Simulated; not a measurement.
`NBBr` + CH₃NH₂ → `CNBBr` + NH₃  (ligand exchange at a B–N bond)

Program: an electronic-structure code. Geometries: PBE0-D4/def2-TZVP. ΔE: electronic, gas phase. CCSD(T)/CBS is the MP2 limit (def2-TZVPP, def2-QZVPP) plus CCSD(T) − MP2 in def2-TZVPP, frozen cores. This one scheme is used for every species. Functionals use def2-TZVPP. B3LYP here is the variant with VWN-RPA as its local correlation; programs differ in this. HSE06 is defined as in plane-wave codes. For Br outer-core shells are correlated without core-valence functions, which leaves a few kJ/mol of doubt a bond. Scalar relativity is left out up to krypton. Each species was taken in one conformer, which may not be the lowest.

`NBBr`:

```xyz
6

N    -0.707   -0.021    0.330
B     0.538   -0.178   -0.244
Br    1.547    1.381   -0.774
H    -1.264   -0.807    0.619
H    -1.132    0.876    0.493
H     1.018   -1.251   -0.426
```

CH₃NH₂:

Z-matrix (Å, degrees):
```
C
N 1 1.453
H 1 1.092 2 109.4
H 1 1.100 2 115.4 3 -121.6
H 1 1.092 2 109.4 3 116.8
H 2 1.012 1 110.6 3 62.6
H 2 1.012 1 110.6 3 -179.3
```

`CNBBr`:

```xyz
9

C     1.099   -0.500    0.123
N    -0.274   -0.274   -0.270
B    -1.046    0.811    0.083
Br   -2.870    0.928   -0.549
H     1.757   -0.562   -0.748
H     1.201   -1.425    0.698
H     1.434    0.328    0.747
H    -0.673   -0.994   -0.854
H    -0.626    1.688    0.770
```

NH₃:

Cartesian coordinates in Å:
```
N 0.060 -0.021 -0.275
H -0.828 -0.452 -0.049
H 0.763 -0.471 0.300
H 0.006 0.945 0.024
```

```
             level  ΔE (kJ/mol)  difference from CCSD(T)/CBS
       LDA (SPW92)        -14.2                          0.1
            PBE-D4        -12.9                          1.4
         revPBE-D4        -12.9                          1.4
         r2SCAN-D4        -12.3                          2.0
           PBE0-D4        -12.0                          2.3
          B3LYP-D4        -12.1                          2.2
        r2SCANh-D4        -12.0                          2.3
        r2SCAN0-D4        -11.6                          2.7
          HSE06-D4        -12.0                          2.3
          BHLYP-D4        -11.0                          3.3
      CAM-B3LYP-D4        -11.4                          2.9
           ωB97X-V        -11.0                          3.3
           ωB97M-V        -11.5                          2.8
            B2PLYP        -11.4                          2.9
          PBE-QIDH        -12.1                          2.2
               PBE        -11.1                          3.2
            revPBE         -9.7                          4.6
              BLYP         -9.5                          4.8
            r2SCAN        -11.6                          2.7
              PBE0        -10.3                          4.0
             B3LYP         -9.3                          5.0
           r2SCAN0        -10.8                          3.5
             HSE06        -10.4                          3.9
             BHLYP         -8.6                          5.7
         CAM-B3LYP         -9.5                          4.8
           LC-ωPBE         -9.7                          4.6
RPA@PBE/def2-TZVPP        -13.5                          0.8
       HF/def2-SVP         -4.1                         10.2
     CCSD/def2-SVP        -10.2                          4.1
     HF/def2-TZVPP         -5.8                          8.5
    MP2/def2-TZVPP        -15.1                         -0.8
SCS-MP2/def2-TZVPP        -13.5                          0.8
   CCSD/def2-TZVPP        -12.6                          1.7
CCSD(T)/def2-TZVPP        -14.1                          0.2
     HF/def2-QZVPP         -5.9                          8.4
    MP2/def2-QZVPP        -15.2                         -0.9
SCS-MP2/def2-QZVPP        -13.6                          0.7
      HF/CBS(def2)         -5.9                          8.4
     MP2/CBS(def2)        -15.3                         -1.0
    CCSD/CBS(def2)        -12.9                          1.4
       CCSD(T)/CBS        -14.3                            0
```

Largest T1 diagnostic among the species: 0.010.

Leaving LDA and LC-ωPBE aside and taking each functional with its dispersion term where it has one, the values spread over 2.0 kJ/mol, from revPBE-D4 to BHLYP-D4. LDA lies −3.1 kJ/mol from PBE without D4. In def2-TZVPP, CCSD(T) changes the Hartree–Fock value by −8.2 kJ/mol (the triples alone add −1.4 kJ/mol) and MP2 changes it by −9.2 kJ/mol.

CCSD(T)/CBS has its own doubt, a few kJ/mol and more with outer-core shells, so smaller differences from it don't rank the levels.

Wall times of runs on species here (4 to 9 atoms): revPBE-D4/def2-TZVPP single point (4 runs), 0.56 to 1.8 s each on 2 to 4 threads; PBE-D4/def2-TZVPP single point (4 runs), 1.1 to 1.9 s each on 2 to 4 threads; HSE06-D4/def2-TZVPP single point, 1.8 s on 2 threads; r2SCAN-D4/def2-TZVPP single point (4 runs), 1.4 to 4.2 s each on 2 to 4 threads; PBE0-D4/def2-TZVP relaxation (4 runs), 2.4 to 21 s each on 2 to 4 threads; PBE0-D4/def2-TZVP vibrational analysis (4 runs), 7.5 to 95 s each on 2 to 4 threads. They ran on AMD EPYC 7R13 or Arm Neoverse V2 (where recorded). Some hosts were shared, and the program was a development build.
